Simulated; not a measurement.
`[CH3][Zn][CH2][CH2][GeH3]` + `CC=N` → `C/C=[N]\[GeH3]` + `C[CH2][Zn][CH3]`  (ligand exchange at a Ge–C bond)

Computed with an electronic-structure code on PBE0-D4/def2-TZVP structures; ΔE is electronic, products minus reactants. CCSD(T)/CBS is the MP2 limit (def2-TZVPP, def2-QZVPP) plus CCSD(T) − MP2 in def2-TZVPP, frozen cores. For Ge outer-core shells are correlated without core-valence functions, which leaves a few kJ/mol of doubt a bond. Scalar relativity is left out up to krypton. One conformer a species, not always the lowest.

```
                    species  CCSD(T)/def2-TZVPP energy (Eh)
`[CH3][Zn][CH2][CH2][GeH3]`                     -3973.97122
                     `CC=N`                      -133.72383
           `C/C=[N]\[GeH3]`                     -2210.52652
          `C[CH2][Zn][CH3]`                     -1897.16998
```

(1) Work out ΔE.

Largest T1 diagnostic among the species: 0.013.

## Answers

(1) ΔE = (-2210.52652) + (-1897.16998) − (-3973.97122) − (-133.72383) = -0.00145 Eh = -0.9 kcal/mol. CCSD(T)/CBS gives -0.8 kcal/mol.

In def2-TZVPP, CCSD(T) changes the Hartree–Fock value by +3.1 kcal/mol (the triples alone add +0.1 kcal/mol) and MP2 changes it by +2.7 kcal/mol.

Wall times of runs on species here: PBE0-D4/def2-TZVP vibrational analysis (3 runs), 29 s to 3.3 min each. They ran on 2 threads of AMD EPYC 7R13 (where recorded), plus one NVIDIA H100 GPU for 2 of the runs. Some shared hosts and GPUs; development build.
